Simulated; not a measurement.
Isolated molecules relaxed with PBE0-D4/def2-TZVP; ΔE leaves out vibrations. CBS: MP2 limit from def2 TZ/QZ plus the TZ coupled-cluster correction, frozen cores. DFT in def2-TZVPP. Each species was taken in one conformer, which may not be the lowest.

Consider the substitution at a C–C bond: `CCB(O)CC` + `OC1NCS1` → `CN1CSC1O` + `CCB(C)O`.

```tsv
level	ΔE (eV)
PBE0	-0.26
CCSD/def2-TZVPP	-0.26
MP2/def2-QZVPP	-0.28
SCS-MP2/def2-QZVPP	-0.26
```

Task: What does CCSD(T)/CBS give? (Estimate.)

Result: the program gave: -0.26 eV. The listed levels differ from it by 0.00, 0.00, -0.02, 0.00 eV.

Largest T1 diagnostic among the species: 0.012.

CCSD(T)/CBS has its own doubt, a few kJ/mol and more with outer-core shells, so smaller differences from it don't rank the levels.

Wall-clock times of runs on species here: CCSD(T)/def2-TZVPP single point (4 runs), 4.8 s to 7.4 min each. They ran on 2 to 8 threads of various AMD EPYC, Arm Neoverse and Intel Xeon processors, plus one NVIDIA H100 GPU for one of the runs. Shared hosts and GPUs; development build.
